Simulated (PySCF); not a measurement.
## Sg¹⁰⁴⁺: ionisation energy

Sg¹⁰⁴⁺ 1s2 (1S) → Sg¹⁰⁵⁺ 1s1 (2S), as a difference of total energies. Calculation: PySCF 2.14, in an even-tempered Gaussian basis (15 s from 450 bohr⁻², ratio 2.2; 7 p from 670 bohr⁻², ratio 2.4; 4 d from 2000 bohr⁻², ratio 2.4; 3 f from 3000 bohr⁻², ratio 2.4; 3 g from 4500 bohr⁻², ratio 2.4); scalar relativity by spin-free X2C-1e. Correlated levels: nothing frozen; virtual orbitals above 40 to 60 times the deepest correlated orbital energy dropped. The calculations carry no spin-orbit coupling.

| method | ionisation energy (eV) | difference from reference (eV) |
| --- | --- | --- |
| UHF | 183499.7 | +666.7 |
| LDA | 183359.1 | +526.1 |
| PBE | 183574.8 | +741.8 |
| PBE0 | 183556.2 | +723.2 |
| r2SCAN | 183554.1 | +721.1 |
| M06-L | 183542.5 | +709.5 |
| MP2 (all electrons) | 183503.4 | +670.4 |
| SCS-MP2 (all electrons) | 183504.1 | +671.1 |

Reference: 182833 ± 11 eV (theoretical estimate listed by NIST; NIST Atomic Spectra Database, ionization energies).

For this ion Breit and QED terms and the two-electron picture change, all absent here, outweigh the differences among the correlated methods.
